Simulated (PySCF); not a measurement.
These are PySCF with PBE0-D3(BJ)/def2-TZVP values and carry that method's errors.

```python
import json, numpy as np
from pyscf import gto, dft
from fastk import lowrank_exchange
atoms = """
Si     1.549236    -0.886037     0.591585
C      0.146763    -0.083989     0.056012
Si    -1.445628    -1.007776    -0.050494
Si     0.239146     1.697729    -0.410165
H      2.867795    -0.221865     0.707158
H      1.565420    -2.313548     0.985335
H     -1.972005    -1.007418    -1.443623
H     -1.256621    -2.420851     0.381439
H     -2.484108    -0.385143     0.816534
H     -0.675220     2.518771     0.431085
H      1.627130     2.209443    -0.234896
H     -0.161905     1.900685    -1.829970
"""
def scf(charge, spin, dm0=None):
    mol = gto.M(atom=atoms, basis='def2-tzvp', ecp={}, charge=charge, spin=spin, verbose=4, max_memory=3780)
    mf = dft.KS(mol, xc='pbe0').density_fit(auxbasis="def2-universal-jkfit")
    mf.disp = 'd3bj'
    mf.grids.level = 3
    mf.conv_tol = 1e-8
    mf.max_cycle = 60
    mf.kernel(dm0)
    if not mf.converged:
        mf = mf.newton().run(mf.mo_coeff, mf.mo_occ).undo_soscf()
    return mf
mf = scf(0, 0)
lowrank_exchange(mf)  # same exchange matrices as the stock routine, built faster for response steps
e, occ = np.ravel(mf.mo_energy), np.ravel(mf.mo_occ)
ev = 27.211386245988
occupied, empty = np.sort(e[occ > 0]) * ev, np.sort(e[occ == 0]) * ev
print("highest occupied levels (eV):", np.round(occupied[-6:], 3))
print("lowest empty levels (eV):", np.round(empty[:6], 3))
res = dict(converged=bool(mf.converged), energy=mf.e_tot, dispersion=float(mf.get_dispersion()) if mf.do_disp() else 0.0, nlc=bool(mf.do_nlc()), nao=mf.mol.nao, cycles=mf.cycles,
           occupied=occupied[-8:].tolist(), empty=empty[:8].tolist(), dipole=mf.dip_moment().tolist(), s2=float(mf.spin_square()[0]),
           mulliken=mf.mulliken_pop(verbose=3)[1].tolist(), meta_lowdin=mf.mulliken_meta(verbose=3)[1].tolist())
mf.grids = dft.gen_grid.Grids(mf.mol).set(level=1).build()  # coarser grid for the response steps
for singlet, n in ((True, 6), (False, 3)):
    td = mf.TDA(); td.singlet = singlet; td.nstates = n; td.conv_tol = 1e-4; td.kernel(); td.analyze(verbose=3)
    res["singlets" if singlet else "triplets"] = dict(e=(td.e * ev).tolist(), converged=np.ravel(td.converged).tolist(), f=td.oscillator_strength().tolist() if singlet else None)
dm = mf.make_rdm1()
res["vertical"] = []
for charge, spin in [(1, 1)]:
    ion = scf(charge, spin, np.array([dm / 2, dm / 2]) if dm.ndim == 2 else dm.sum(0))
    res["vertical"].append(dict(charge=charge, spin=spin, energy=ion.e_tot, converged=bool(ion.converged), s2=float(ion.spin_square()[0]), homo=float(np.ravel(ion.mo_energy)[np.ravel(ion.mo_occ) > 0].max() * ev)))
json.dump(res, open("result.json", "w"))
```

Output (fastk is a local helper that only speeds up exchange builds; the second block of atomic charges is the meta-Löwdin one):

```
nuclear repulsion = 258.451445188299
number of shells = 82
number of NR pGTOs = 299
number of NR cGTOs = 190
basis = def2-tzvp
ecp = {}

******** <class 'pyscf.df.df_jk.DFRKS'> ********
method = DFRKS
initial guess = minao
damping factor = 0
level_shift factor = 0
DIIS = <class 'pyscf.scf.diis.CDIIS'>
diis_start_cycle = 1
diis_space = 8
diis_damp = 0
SCF conv_tol = 1e-08
SCF conv_tol_grad = None
SCF max_cycles = 60
direct_scf = False
XC library pyscf.dft.libxc version 7.1.2
    S. Lehtola, C. Steigemann, M. J. T. Oliveira, and M. A. L. Marques,  SoftwareX 7, 1–5 (2018)
XC functionals = pbe0
    C. Adamo and V. Barone,  J. Chem. Phys. 110, 6158 (1999)
    M. Ernzerhof and G. E. Scuseria,  J. Chem. Phys. 110, 5029 (1999)
radial grids:
    Treutler-Ahlrichs [JCP 102, 346 (1995); DOI:10.1063/1.469408] (M4) radial grids

becke partition: Becke, JCP 88, 2547 (1988); DOI:10.1063/1.454033
grids dens level: 3
symmetrized grids: False
small_rho_cutoff = 0
Initial guess from minao.
tot grids = 150128
******** <class 'pyscf.df.df.DF'> ********
auxbasis = def2-universal-jkfit
Calc dispersion correction with DFTD3.
Parameters: xc=pbe0, version=d3bj, atm=False
init E= -910.902261607133
  HOMO = -0.285906611222313  LUMO = -0.103927350769638  gap/eV = 4.95191
cycle= 1 E= -910.898431884314  delta_E= 0.00383  |g|= 0.52  |ddm|= 2.52
  HOMO = -0.207152651663446  LUMO = -0.0431535299445862  gap/eV = 4.46264
cycle= 2 E= -910.650807267753  delta_E= 0.248  |g|= 0.986  |ddm|= 1.14
  HOMO = -0.264351364006863  LUMO = -0.0753941933862414  gap/eV = 5.14179
cycle= 3 E= -910.969420352925  delta_E= -0.319  |g|= 0.0966  |ddm|= 0.873
  HOMO = -0.259867346703807  LUMO = -0.0728667275860175  gap/eV = 5.08855
cycle= 4 E= -910.972377061654  delta_E= -0.00296  |g|= 0.0263  |ddm|= 0.0972
  HOMO = -0.26048920362901  LUMO = -0.0714747257228545  gap/eV = 5.14335
cycle= 5 E= -910.972541452087  delta_E= -0.000164  |g|= 0.00665  |ddm|= 0.0258
  HOMO = -0.261394911059597  LUMO = -0.0721656265480561  gap/eV = 5.14919
cycle= 6 E= -910.972554382171  delta_E= -1.29e-05  |g|= 0.00145  |ddm|= 0.00648
  HOMO = -0.261197500989869  LUMO = -0.0718668556116775  gap/eV = 5.15195
cycle= 7 E= -910.972555048892  delta_E= -6.67e-07  |g|= 0.000368  |ddm|= 0.00181
  HOMO = -0.261228605912731  LUMO = -0.0719002177558892  gap/eV = 5.15189
cycle= 8 E= -910.972555087011  delta_E= -3.81e-08  |g|= 8.08e-05  |ddm|= 0.000303
  HOMO = -0.261235188510629  LUMO = -0.0719045793245847  gap/eV = 5.15195
cycle= 9 E= -910.972555089082  delta_E= -2.07e-09  |g|= 1.37e-05  |ddm|= 7.76e-05
  HOMO = -0.261235276634054  LUMO = -0.0719026623261207  gap/eV = 5.15200
Extra cycle  E= -910.972555088972  delta_E= 1.11e-10  |g|= 2.36e-05  |ddm|= 3.02e-05
converged SCF energy = -910.972555088972
highest occupied levels (eV): [-10.086  -9.506  -9.382  -8.962  -8.896  -7.109]
lowest empty levels (eV): [-1.957  0.168  0.639  0.883  1.169  1.323]
Calc dispersion correction with DFTD3.
Parameters: xc=pbe0, version=d3bj, atm=False
Dipole moment(X, Y, Z, Debye):  1.73193, -0.99078,  0.66147
 ** Mulliken atomic charges  **
charge of    0Si =      0.14576
charge of    1C =     -0.28514
charge of    2Si =      0.13351
charge of    3Si =      0.13351
charge of    4H =      0.02016
charge of    5H =      0.02015
charge of    6H =     -0.02494
charge of    7H =     -0.03410
charge of    8H =     -0.02493
charge of    9H =     -0.02492
charge of   10H =     -0.03411
charge of   11H =     -0.02495
 ** Mulliken atomic charges  **
charge of    0Si =      0.52721
charge of    1C =     -0.79130
charge of    2Si =      0.49134
charge of    3Si =      0.49134
charge of    4H =     -0.06502
charge of    5H =     -0.06502
charge of    6H =     -0.09789
charge of    7H =     -0.09851
charge of    8H =     -0.09786
charge of    9H =     -0.09787
charge of   10H =     -0.09852
charge of   11H =     -0.09789
tot grids = 44192

******** <class 'pyscf.tdscf.rks.TDA'> for <class 'pyscf.df.df_jk.DFRKS'> ********
nstates = 6 singlet
deg_eia_thresh = 1.000e-03
wfnsym = None
conv_tol = 0.0001
eigh lindep = 1e-12
eigh level_shift = 0
eigh max_cycle = 100

Excitation energies (eV)
[4.95342089 5.54080093 5.62496691 6.0478778  6.31398452 6.4836307 ]

** Singlet excitation energies and oscillator strengths **
Excited State   1:      4.95342 eV    250.30 nm  f=0.3515
Excited State   2:      5.54080 eV    223.77 nm  f=0.0000
Excited State   3:      5.62497 eV    220.42 nm  f=0.0021
Excited State   4:      6.04788 eV    205.00 nm  f=0.0204
Excited State   5:      6.31398 eV    196.36 nm  f=0.0000
Excited State   6:      6.48363 eV    191.23 nm  f=0.0239

******** <class 'pyscf.tdscf.rks.TDA'> for <class 'pyscf.df.df_jk.DFRKS'> ********
nstates = 3 triplet
deg_eia_thresh = 1.000e-03
wfnsym = None
conv_tol = 0.0001
eigh lindep = 1e-12
eigh level_shift = 0
eigh max_cycle = 100

Excitation energies (eV)
[2.70772866 5.1804542  5.20083921]

** Triplet excitation energies and oscillator strengths **
Excited State   1:      2.70773 eV    457.89 nm  f=0.0000
Excited State   2:      5.18045 eV    239.33 nm  f=0.0000
Excited State   3:      5.20084 eV    238.39 nm  f=0.0000

nuclear repulsion = 258.451445188299
number of shells = 82
number of NR pGTOs = 299
number of NR cGTOs = 190
basis = def2-tzvp
ecp = {}

******** <class 'pyscf.df.df_jk.DFUKS'> ********
method = DFUKS
initial guess = minao
damping factor = 0
level_shift factor = 0
DIIS = <class 'pyscf.scf.diis.CDIIS'>
diis_start_cycle = 1
diis_space = 8
diis_damp = 0
SCF conv_tol = 1e-08
SCF conv_tol_grad = None
SCF max_cycles = 60
direct_scf = False
number electrons alpha = 28  beta = 27
XC library pyscf.dft.libxc version 7.1.2
    S. Lehtola, C. Steigemann, M. J. T. Oliveira, and M. A. L. Marques,  SoftwareX 7, 1–5 (2018)
XC functionals = pbe0
    C. Adamo and V. Barone,  J. Chem. Phys. 110, 6158 (1999)
    M. Ernzerhof and G. E. Scuseria,  J. Chem. Phys. 110, 5029 (1999)
radial grids:
    Treutler-Ahlrichs [JCP 102, 346 (1995); DOI:10.1063/1.469408] (M4) radial grids

becke partition: Becke, JCP 88, 2547 (1988); DOI:10.1063/1.454033
grids dens level: 3
symmetrized grids: False
small_rho_cutoff = 0
tot grids = 150128
******** <class 'pyscf.df.df.DF'> ********
auxbasis = def2-universal-jkfit
Calc dispersion correction with DFTD3.
Parameters: xc=pbe0, version=d3bj, atm=False
init E= -910.972555088972
  alpha nocc = 28  HOMO = -0.261231847435969  LUMO = -0.0719029630656678
  beta  nocc = 27  HOMO = -0.326928010431276  LUMO = -0.261231847435965

WARN: HOMO -0.261231847435969 >= LUMO -0.261231847435965

cycle= 1 E= -910.605979367757  delta_E= 0.367  |g|= 0.228  |ddm|= 0.38
  alpha nocc = 28  HOMO = -0.532609984893491  LUMO = -0.30798198182978
  beta  nocc = 27  HOMO = -0.531808483580115  LUMO = -0.466255943732868
  HOMO = -0.53180848358  LUMO = -0.466255943733  gap/eV = 1.78378
cycle= 2 E= -910.542646567749  delta_E= 0.0633  |g|= 0.415  |ddm|= 0.505
  alpha nocc = 28  HOMO = -0.499780926647004  LUMO = -0.261655842743405
  beta  nocc = 27  HOMO = -0.515688590174634  LUMO = -0.404375496342507
  HOMO = -0.499780926647  LUMO = -0.404375496343  gap/eV = 2.59611
cycle= 3 E= -910.647561380383  delta_E= -0.105  |g|= 0.0315  |ddm|= 0.259
  alpha nocc = 28  HOMO = -0.49053815756965  LUMO = -0.250571099597138
  beta  nocc = 27  HOMO = -0.508380780814171  LUMO = -0.388962255658569
  HOMO = -0.49053815757  LUMO = -0.388962255659  gap/eV = 2.76402
cycle= 4 E= -910.648295154812  delta_E= -0.000734  |g|= 0.0128  |ddm|= 0.0469
  alpha nocc = 28  HOMO = -0.491064486471192  LUMO = -0.250816616784963
  beta  nocc = 27  HOMO = -0.507333266877744  LUMO = -0.386872147250596
  HOMO = -0.491064486471  LUMO = -0.386872147251  gap/eV = 2.83522
cycle= 5 E= -910.648422990724  delta_E= -0.000128  |g|= 0.00374  |ddm|= 0.0152
  alpha nocc = 28  HOMO = -0.492193440236656  LUMO = -0.250851050530265
  beta  nocc = 27  HOMO = -0.507557587159244  LUMO = -0.386553072204716
  HOMO = -0.492193440237  LUMO = -0.386553072205  gap/eV = 2.87462
cycle= 6 E= -910.648448330581  delta_E= -2.53e-05  |g|= 0.00206  |ddm|= 0.00702
  alpha nocc = 28  HOMO = -0.492225500652694  LUMO = -0.251145677577217
  beta  nocc = 27  HOMO = -0.507507178633028  LUMO = -0.386497292925128
  HOMO = -0.492225500653  LUMO = -0.386497292925  gap/eV = 2.87701
cycle= 7 E= -910.648453112917  delta_E= -4.78e-06  |g|= 0.000685  |ddm|= 0.00305
  alpha nocc = 28  HOMO = -0.492289504070725  LUMO = -0.251192886156062
  beta  nocc = 27  HOMO = -0.507537102062619  LUMO = -0.386500087052486
  HOMO = -0.492289504071  LUMO = -0.386500087052  gap/eV = 2.87868
cycle= 8 E= -910.648453839832  delta_E= -7.27e-07  |g|= 0.000187  |ddm|= 0.00118
  alpha nocc = 28  HOMO = -0.492270633555329  LUMO = -0.251201808669254
  beta  nocc = 27  HOMO = -0.50749969242553  LUMO = -0.386497939943798
  HOMO = -0.492270633555  LUMO = -0.386497939944  gap/eV = 2.87822
cycle= 9 E= -910.648453914532  delta_E= -7.47e-08  |g|= 5.27e-05  |ddm|= 0.000458
  alpha nocc = 28  HOMO = -0.492264185710331  LUMO = -0.251210584029479
  beta  nocc = 27  HOMO = -0.507506235828067  LUMO = -0.386499996655743
  HOMO = -0.49226418571  LUMO = -0.386499996656  gap/eV = 2.87799
cycle= 10 E= -910.648453919357  delta_E= -4.83e-09  |g|= 1.68e-05  |ddm|= 0.000127
  alpha nocc = 28  HOMO = -0.492263483835591  LUMO = -0.251207934102617
  beta  nocc = 27  HOMO = -0.507503160779631  LUMO = -0.386498362821783
  HOMO = -0.492263483836  LUMO = -0.386498362822  gap/eV = 2.87802
Extra cycle  E= -910.648453919674  delta_E= -3.17e-10  |g|= 9.86e-06  |ddm|= 3.15e-05
converged SCF energy = -910.648453919674  <S^2> = 0.75518207  2S+1 = 2.0051754
```

Cost: around 4 core-minutes (rough).
